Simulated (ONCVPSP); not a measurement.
## Building the ONCV potential for Li (Z = 3) (PW91, scalar-relativistic).

- Element: lithium
- Generator: ONCVPSP 4.0.1
- Type: optimised norm-conserving Vanderbilt (ONCV)
- Functional: PW91
- Relativity: scalar-relativistic
- Frozen core: [He]
- Valence charge: 1
- Reference configuration: 2s0.5 2p0.5
- Partial waves: 2s: rc 2.15 bohr, ncon 4, nbas 7, qcut 3.2 1/bohr, 2 projectors, debl 0.8 Ha; 2p: rc 4.00 bohr, ncon 4, nbas 9, qcut 2.1 1/bohr, 2 projectors, debl 0.6 Ha; d scattering state at 0.35 Ha: rc 4.40 bohr, ncon 4, nbas 7, qcut 2.3 1/bohr, 3 projectors, debl 3.2 Ha
- Local potential: polynomial inside 1.50 bohr (lpopt 4, dvloc0 4 Ha)
- Core correction: Teter function, fcfact 5, rcfact 1.2

All-electron outer shells of the reference configuration (PW91, scalar-relativistic, ld1.x):

```csv
shell,level (eV),outermost node (bohr),outermost maximum (bohr)
1s,-52.82,–,0.36
2s,-3.15,0.83,3.12
2p,-1.36,–,3.86
```

**Question.** Estimate the cutoffs (Ha) at which the residual kinetic energy of the hardest occupied pseudo-wave falls to 1 and 0.1 mHa per electron.

**Answer.** 2.3 Ha and 3.6 Ha. The cutoffs count occupied waves only; projector 2 of the s channel, the hardest unoccupied one, needs 17 Ha at the loose tolerance.

**Question.** What does a ghost test show?

**Answer.** No bound ghost flagged; GHOST(+) flagged for d at 188.3 eV, s at 381.1 eV.

**Question.** Which valence shell sets the plane-wave cutoff?

**Answer.** 2s: 2 Ha for 1 mHa per electron, against 1 Ha for 2p.

**Question.** Tests: 2s1 2p0; 2s0.5 2p0; 2s0 2p1. Which has the largest error in its energy relative to the reference configuration, and how large is it?

**Answer.** 2s0.5 2p0, with +5.4 meV (all-electron minus pseudo) on +1.16 eV.

The ONCVPSP run behind this took 4.7 s of wall time on one thread (processor not recorded).
